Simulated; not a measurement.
B2H7NSSi. The species carries charge 0 and has multiplicity 1. The bonds changed during the relaxation, so this is another structure than the one it started from.

| atom | x (Å) | y (Å) | z (Å) |
| --- | --- | --- | --- |
| B1 | 1.2807 | -0.6037 | -0.4521 |
| B2 | 0.8023 | -0.5345 | 1.1070 |
| Si3 | -0.0917 | 0.8630 | -0.3519 |
| N4 | -0.7210 | -0.2356 | 1.0934 |
| S5 | -1.6029 | 1.0699 | -1.8394 |
| H6 | 2.3821 | -0.5445 | -0.9081 |
| H7 | 0.4255 | -1.1503 | -1.1502 |
| H8 | 1.3378 | -0.2613 | 2.1422 |
| H9 | -0.1436 | 2.1955 | 0.3105 |
| H10 | -1.1712 | 0.1609 | 1.9087 |
| H11 | -1.2999 | -0.9669 | 0.6945 |
| H12 | -1.1979 | 0.0074 | -2.5546 |

(1) What are the harmonic wavenumbers in cm⁻¹ at PBE0-D4/def2-TZVP (finite differences of forces, unscaled)? (Estimate.)

(2) Is this a minimum?

(3) Give the ideal-gas thermochemistry at 298.15 K and 1 bar (rigid rotor, harmonic oscillator; point group C1, symmetry number 1).

(4) And at 400, 500, 600, 800 and 1000 K?

Results:

(1) The calculation gave: 139, 171, 249, 288, 343, 389, 436, 529, 565, 666, 704, 730, 765, 785, 812, 857, 889, 918, 938, 988, 1113, 1187, 1585, 2200, 2372, 2615, 2643, 2712, 3525, 3614.

(2) Yes, all 30 modes are real.

(3) Zero-point energy 213.7 kJ/mol; H(298) − E = 235.2 kJ/mol; entropy 342.2 J/(mol·K), of which translation 166.6, rotation 113.0, vibration 62.6; G(298) − E = 133.2 kJ/mol.

(4) 
| T (K) | H − E (kJ/mol) | S (J/mol/K) | G − E (kJ/mol) |
| --- | --- | --- | --- |
| 400 | 249.3 | 382.5 | 96.3 |
| 500 | 265.4 | 418.4 | 56.2 |
| 600 | 283.3 | 450.9 | 12.7 |
| 800 | 322.9 | 507.8 | -83.3 |
| 1000 | 366.3 | 556.1 | -189.8 |

Wall times of runs on this molecule (12 atoms): PBE0-D4/def2-TZVP relaxation, 49 s; PBE0-D4/def2-TZVP vibrational analysis, 3 min. They ran on 4 threads (processor not recorded). The program was a development build.
